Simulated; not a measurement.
Relaxation of MgC₄⁺ with UKS PBE0-D4/def2-SVP.

```sh
$ dft run in.yaml --threads 4 --pin off --events-out ev --progress --plain --max-ram 3916MiB
```

```yaml
crystal:
  periodic: [false, false, false]
  atoms:
    - {symbol: Mg, position_ang: [-3.021760, -0.152860, 0.262100]}
    - {symbol: C, position_ang: [2.640430, 0.174280, -0.036150]}
    - {symbol: C, position_ang: [-1.121050, -0.122100, -0.237500]}
    - {symbol: C, position_ang: [0.070050, 0.006840, 0.017940]}
    - {symbol: C, position_ang: [1.432330, 0.093840, -0.006390]}
basis:
  gaussian: {orbitals: def2-SVP}
total_charge: 1
magnetization: {spin_polarized: true, initial_magnetization: 1}
hamiltonian: {xc: pbe0, dispersion: d4}
scf: {omitted_lower_state_checks: [starts]}
output: {orbitals: {seedname: orbitals}}
relax: {f_tol: 0.02, max_steps: 100}
```

Run time 8 s (4 threads of Arm Neoverse V1 on a shared host).

Positions (Å) and forces (eV/Å) at steps 1, 2, 3, 4, 5, 6 of 6:

```xyz
5
step=1 energy=-9564.2218 eV
Mg   -3.022   -0.153    0.262    0.194   -0.022   -0.181
C     2.640    0.174   -0.036    1.051    0.069   -0.005
C    -1.121   -0.122   -0.237   -1.581   -0.012    0.489
C     0.070    0.007    0.018    1.349   -0.035   -0.638
C     1.432    0.094   -0.006   -1.013    0.001    0.335
5
step=2 energy=-9564.2628 eV
Mg   -3.034   -0.155    0.255    0.085   -0.021   -0.139
C     2.657    0.176   -0.033    0.046    0.002    0.017
C    -1.136   -0.119   -0.217   -0.112    0.115    0.634
C     0.075    0.005    0.006    0.145   -0.141   -0.760
C     1.438    0.094   -0.011   -0.165    0.045    0.248
5
step=3 energy=-9564.3044 eV
Mg   -3.049   -0.160    0.238   -0.038   -0.021   -0.096
C     2.669    0.178   -0.024   -0.522   -0.038    0.006
C    -1.150   -0.110   -0.165    1.024    0.172    0.529
C     0.085    0.000   -0.024   -0.911   -0.175   -0.575
C     1.445    0.092   -0.024    0.447    0.063    0.135
5
step=4 energy=-9564.3511 eV
Mg   -3.070   -0.185    0.119   -0.184   -0.013   -0.002
C     2.677    0.168   -0.070    0.089    0.005   -0.007
C    -1.147   -0.074    0.019   -0.186   -0.011    0.009
C     0.079    0.002   -0.018    1.336    0.088   -0.012
C     1.461    0.090   -0.049   -1.055   -0.069    0.013
5
step=5 energy=-9564.3638 eV
Mg   -3.075   -0.189    0.102    0.014    0.001   -0.001
C     2.671    0.165   -0.083   -0.008   -0.001   -0.003
C    -1.140   -0.070    0.036    0.058    0.002   -0.012
C     0.091    0.005   -0.007   -0.047    0.000    0.018
C     1.452    0.089   -0.049   -0.016   -0.002   -0.002
5
step=6 energy=-9564.3639 eV
Mg   -3.074   -0.189    0.100   -0.003    0.000    0.000
C     2.670    0.164   -0.086   -0.002    0.000   -0.001
C    -1.139   -0.070    0.036    0.004    0.000    0.000
C     0.091    0.006   -0.004   -0.001    0.000    0.000
C     1.452    0.089   -0.047    0.002    0.000    0.001
```

The structure comes from a short search, and lower isomers may exist.
